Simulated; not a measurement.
The numbers below are computed, except where a source is named.
Correlation energies from several functionals, in hartree. Species: Re29+ [Kr] 4d10; Li2+ 1s1; Ra+ [Rn] 7s1; Kr3+ [Ar] 3d10 4s2 4p3. Code: a radial shooting solver on a logarithmic mesh with Libxc functionals. Model: non-relativistic Kohn-Sham, exchange-only LDA, spin-polarised, spherical densities, point nucleus. Every spin shell is full or empty, so the densities are truly spherical. Functionals are evaluated on that one density, not self-consistently.

| functional | Re29+ | Li2+ | Ra+ | Kr3+ |
|---|---|---|---|---|
| PW92 | -5.4168 | -0.033990 | -9.1453 | -3.0841 |
| Wigner | -2.5452 | 0 | -4.6783 | -1.6968 |
| Chachiyo | -5.3722 | -0.033651 | -9.0489 | -3.0386 |
| P86 | -3.3630 | 0.0043959 | -6.0752 | -1.8531 |
| PW91 | -3.1354 | -0.0076841 | -5.7939 | -1.7728 |
| AM05 | -5.0775 | -0.029681 | -8.6296 | -2.8525 |
| revTPSS | -2.8683 | 0 | -5.4424 | -1.6530 |
| SCAN | -2.8156 | 0 | -5.4391 | -1.6331 |
| Tao-Mo | -2.7668 | 0 | -5.2839 | -1.5560 |

Run times: 4 timed runs behind this took 0.1 to 0.51 s of wall time each, on one thread (processor not recorded).
